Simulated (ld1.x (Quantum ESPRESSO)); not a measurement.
**PBE PAW dataset for cadmium (Cd), scalar-relativistic all-electron reference.**

ld1.x (Quantum ESPRESSO) 7.5 input, shortened:

```
&input
   title='Cd', zed=48., rel=1, dft='PBE', iswitch=3,
   config='[Kr] 4d10 5s2 5p0'
 /
 &inputp
   pseudotype=3, lpaw=.true., tm=.true., lloc=-1, rcloc=1.30,
   nlcc=.true., new_core_ps=.true., rcore=0.70,
   which_augfun='PSQ', rmatch_augfun_nc=.true.
 /
6
4S  1  0   2.00   0.00  1.35  1.55  0.0
5S  2  0   2.00   0.00  1.35  1.55  0.0
4P  2  1   6.00   0.00  1.30  1.45  0.0
5P  3  1   0.00   0.00  1.30  1.45  0.0
4D  3  2  10.00   0.00  1.00  1.10  0.0
4D  3  2   0.00   1.70  1.00  1.10  0.0
 &test
   configts(1)='4s2 4p6 4d10 5s2 5p0'
 /
```

All-electron outer shells of the reference configuration (PBE, scalar-relativistic, ld1.x):

```csv
shell,level (eV),outermost node (bohr),outermost maximum (bohr)
3p,-601.27,0.14,0.32
3d,-393.64,–,0.27
4s,-105.92,0.43,0.79
4p,-66.97,0.43,0.84
4d,-11.73,0.42,0.98
5s,-5.66,1.07,2.35
5p,-1.18,1.20,3.33
```

Q: Is the overlap operator S = 1 + Σ q|β⟩⟨β| positive definite (Bessel basis up to 400 Ry)?

A: No: its lowest eigenvalue is -0.046, in the p channel, so the generalised eigenproblem breaks down once the basis is large enough.

Q: Tests: 4s2 4p6 4d10 5s1 5p0; 4s2 4p6 4d10 5s0 5p0; 4s2 4p6 4d9 5s0 5p0; 4s2 4p6 4d8 5s0 5p0; 4s2 4p6 4d9 5s2 5p0; 4s2 4p6 4d10 5s0 5p2; 4s2 4p6 4d10 5s0 5p1. Which has the largest error in its energy relative to the reference configuration, and how large is it?

A: 4s2 4p6 4d10 5s0 5p0, with +48 meV (all-electron minus pseudo) on +26.40 eV.

The ghost test of this file was not conclusive. Its overlap operator is not positive definite in a basis up to 400 Ry (lowest eigenvalue p -0.05), so the file is unfit for use: the generalised eigenproblem breaks down once the basis is large enough, and its test numbers describe a broken file.

The calculation behind this needed 1.8 s on one thread (processor not recorded).
